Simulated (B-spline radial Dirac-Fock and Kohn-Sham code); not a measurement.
## Cm³⁺: photoemission with Ag Lα (2984.4 eV) photons

System: the Cm³⁺ ion, [Rn] 5f6 7p1 (not the ground configuration).

Input of the calculation (task.json; shells as n, l, electrons):

```json
{"items": [{
  "Z": 96,
  "q": 3,
  "cfg": [[1, 0, 2], [2, 0, 2], [2, 1, 6], [3, 0, 2], [3, 1, 6], [3, 2, 10], [4, 0, 2], [4, 1, 6], [4, 2, 10], [4, 3, 14], [5, 0, 2], [5, 1, 6], [5, 2, 10], [5, 3, 6], [6, 0, 2], [6, 1, 6], [7, 1, 1]],
  "A": 247,
  "rrms": 5.8153,
  "do": ["binding", "quiet", "photo", "scan"],
  "hv": [21.22, 53.5, 60, 100, 111.0, 132.0, 169.0, 1650.0, 2190.0, 2984.4, 4000, 5414.7, 64700.0, 80000, 100000, 103000.0]
}]}
```

Run with: `python xray_run.py task.json out`

Level of theory: the independent-particle Dirac-Slater model, thresholds from Dirac-Fock; an atomic code on a B-spline grid. The asymmetry parameter β is from the dipole term alone. Kinetic energies are from the vacuum level. Open shells are spread statistically over j, without multiplet splitting.

The last column is dσ/dΩ = σ/(4π) · [1 − (β/2) P₂(cos θ)] at θ = 90° from the beam of unpolarised light.

| subshell | electrons | binding (eV) | kinetic (eV) | σ (kb) | β | dσ/dΩ (kb/sr) |
| --- | --- | --- | --- | --- | --- | --- |
| 4s | 2 | 1736.3 | 1248.1 | 11.9 | 1.58 | 1.32 |
| 4p1/2 | 2 | 1553.7 | 1430.7 | 13.4 | 1.39 | 1.43 |
| 4p3/2 | 4 | 1258.2 | 1726.2 | 43.3 | 1.37 | 4.62 |
| 4d3/2 | 4 | 969.0 | 2015.4 | 56.2 | 1.16 | 5.78 |
| 4d5/2 | 6 | 915.5 | 2068.9 | ? | ? | ? |
| 4f5/2 | 6 | 532.9 | 2451.5 | 48.0 | 1.07 | 4.84 |
| 4f7/2 | 8 | 519.0 | 2465.4 | 59.8 | 1.06 | 6.02 |
| 5s | 2 | 433.8 | 2550.6 | 3.84 | 1.66 | 0.433 |
| 5p1/2 | 2 | 358.6 | 2625.8 | 4.13 | 1.63 | 0.463 |
| 5p3/2 | 4 | 286.0 | 2698.4 | 11.3 | 1.54 | 1.25 |
| 5d3/2 | 4 | 172.7 | 2811.7 | 11.4 | 1.33 | 1.21 |
| 5d5/2 | 6 | 161.7 | 2822.7 | 15.8 | 1.42 | 1.70 |
| 5f5/2 | 2.57 | 44.02 | 2940.4 | 2.28 | 1.12 | 0.233 |
| 5f7/2 | 3.43 | 42.57 | 2941.8 | 2.80 | 1.10 | 0.284 |
| 6s | 2 | 96.32 | 2888.1 | 0.864 | 1.68 | 0.0976 |
| 6p1/2 | 2 | 71.00 | 2913.4 | 0.821 | 1.66 | 0.0925 |
| 6p3/2 | 4 | 57.39 | 2927.0 | 2.06 | 1.57 | 0.228 |
| 7p1/2 | 0.33 | 22.35 | 2962.0 | 0.0221 | 1.67 | 0.00249 |
| 7p3/2 | 0.67 | 20.42 | 2964.0 | 0.0581 | 1.57 | 0.00644 |

Q: What are σ and β for 4d5/2?

A: σ = 79.5 kb, the largest of all subshells and 22 % of the total, and β = 1.30, which gives dσ/dΩ = 8.39 kb/sr.
